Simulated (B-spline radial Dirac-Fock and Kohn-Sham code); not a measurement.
# Ionisation of each subshell: Ra²⁶⁺

System: Ra²⁶⁺, [Kr] 4d10 4f14 5s2; nuclear rms radius 5.7211 fm (A = 226).

Method: multi-electron Dirac-Fock with separately optimised hole states, Breit and Lamb-shift corrections added in first order. Computed with a radial B-spline solver. The model has no electron correlation. Energies are counted from the vacuum level.

All terms are in eV, carry their sign (relaxation lowers the binding energy) and add up to the binding energy; ⟨r⟩ is the mean radius of the orbital in the initial state.

```csv
subshell,−ε (Koopmans),relaxation,Breit,self-energy,vacuum polarisation,binding energy,⟨r⟩ (bohr)
K (1s),105350.6,-85.99,-410.89,-285.74,66.97,104634.9,0.015
L1 (2s),20081.8,-46.59,-49.97,-45.37,10.17,19950.1,0.060
L2 (2p1/2),19334.3,-51.91,-82.58,-3.04,0.99,19197.8,0.049
L3 (2p3/2),16252.7,-46.83,-45.71,-4.06,-0.32,16155.8,0.059
M1 (3s),5559.8,-21.61,-9.97,-10.67,2.36,5519.9,0.157
M2 (3p1/2),5221.8,-23.00,-16.73,-0.98,0.25,5181.4,0.148
M3 (3p3/2),4510.8,-20.31,-8.72,-1.07,-0.10,4480.6,0.165
M4 (3d3/2),3973.9,-23.57,-7.57,0.69,-0.11,3943.4,0.143
M5 (3d5/2),3827.4,-22.66,-5.07,0.31,-0.10,3799.9,0.148
N1 (4s),1891.3,-5.17,-2.51,-2.82,0.63,1881.4,0.341
N2 (4p1/2),1739.0,-5.32,-4.13,-0.22,0.06,1729.4,0.341
N3 (4p3/2),1552.9,-4.20,-2.00,-0.24,-0.03,1546.5,0.373
N4 (4d3/2),1309.2,-4.45,-1.50,0.19,-0.03,1303.4,0.371
N5 (4d5/2),1274.0,-4.10,-0.90,0.10,-0.03,1269.0,0.381
N6 (4f5/2),954.7,-4.71,-0.30,0.16,-0.03,949.9,0.369
N7 (4f7/2),945.9,-4.52,-0.03,0.13,-0.02,941.5,0.374
O1 (5s),840.3,-0.48,-0.78,-0.83,0.19,838.4,0.674
```

For the deepest level, K (1s), the Breit terms make up -0.393 % of the binding energy, QED -0.209 % and orbital relaxation -0.082 %.

Going to the tabulated ground configuration of the next ion removes an electron from O1 (5s), computed at 838.4 eV. NIST lists 860 ± 40 eV as the ionisation energy of this species (theoretical), +21.65 eV from the computed value, within the stated uncertainty.
